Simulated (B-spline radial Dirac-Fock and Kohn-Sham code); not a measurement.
## Conversion-electron coefficients: Lr, 24.1 keV

Z = 103 (lawrencium), transition energy 24.1 keV. The computed values come from a radial finite-basis atomic code: a Dirac-Hartree-Slater potential of the neutral atom with a Latter tail (no hole, which puts coefficients of high multipoles low close above an edge), finite nucleus with surface currents. The K shell is not open to conversion at this energy. Subshells that would emit electrons below 1 keV are left out.

```tsv
subshell	electron energy (keV)	E1	E2	M2	M3	M5
L3	1.71	2.34	10600	36200	1.74e+07	1.34e+10
M1	16.19	0.174	121	19100	846000	4.97e+08
M2	16.61	0.284	3480	1030	28100	1.25e+07
M3	18.25	0.428	3110	11300	6.36e+06	3.81e+10
M4	18.91	0.188	54.1	238	69800	3.87e+08
M5	19.22	0.222	25.3	6.86	176000	4.72e+10
total		4.10	20000	80500	2.80e+07	1.45e+11
```

Q: For a pure M5 transition, what fraction of decays emits a photon?

A: 1/(1 + α) = 6.88e-12 with the total α = 1.45e+11; the total includes the outer subshells that are not listed.
